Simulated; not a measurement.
Mo(SeMe2)(CO)5 (C₇H₆MoO₅Se). The state is a singlet with charge 0. Geometry r2SCAN-D4/def2-SVP, basis def2-TZVP.

```
atom   x (Å)   y (Å)   z (Å)
 Mo1   1.238  -0.372  -0.010
 Se2  -1.090   0.352  -1.106
  C3  -1.587   2.002  -0.184
  C4  -2.427  -0.784  -0.245
  H5  -1.516   1.858   0.902
  H6  -2.606   2.288  -0.478
  H7  -0.876   2.774  -0.505
  H8  -2.302  -0.747   0.845
  H9  -3.431  -0.447  -0.539
 H10  -2.256  -1.807  -0.605
 C11   2.977  -0.910   0.787
 O12   3.988  -1.220   1.253
 C13   2.042  -0.569  -1.884
 O14   2.517  -0.688  -2.926
 C15   0.409  -0.172   1.840
 O16  -0.075  -0.055   2.882
 C17   0.658  -2.331  -0.059
 O18   0.340  -3.439  -0.078
 C19   1.828   1.583   0.038
 O20   2.169   2.684   0.074
```

| run | HOMO (eV) | LUMO (eV) |
| --- | --- | --- |
| A | -5.47 | -2.51 |
| B | -5.56 | -2.63 |
| C | -5.72 | -2.54 |
| D | -5.83 | -2.94 |
| E | -6.44 | -1.82 |

In the def2 sets Mo takes a core potential; there is no spin–orbit coupling. Single mean-field runs in def2-TZVP are fitted with def2-universal-jkfit.

**Question.** The runs used LDA (SPW92), PBE, PBE0, r2SCAN, revPBE. Estimate which is which.

**Answer.** A revPBE (0 % exact exchange); B PBE (0 % exact exchange); C r2SCAN (0 % exact exchange); D LDA (SPW92) (0 % exact exchange); E PBE0 (25 % exact exchange). Exact exchange lowers occupied and raises empty levels; among semilocal functionals meta-GGAs tend to open the gap a little, and such runs are hard to tell apart. The gap grows from 2.89 eV (LDA (SPW92)) to 4.62 eV (PBE0).

Time and hardware: 5 timed runs behind this (inputs of 20 atoms) needed 6 to 8 s of wall time each (median 7 s), on one NVIDIA H100 GPU, with 2 threads of AMD EPYC 7R13. For example: r2SCAN-D4/def2-TZVP single point, 7.5 s. Launch command: `dft run in.yaml --threads 2 --pin off --events-out ev --progress --plain --max-ram 22528MiB --backend cuda --devices 0, --max-vram 18GiB`. The hosts and some GPUs were shared, and the program was a development build.
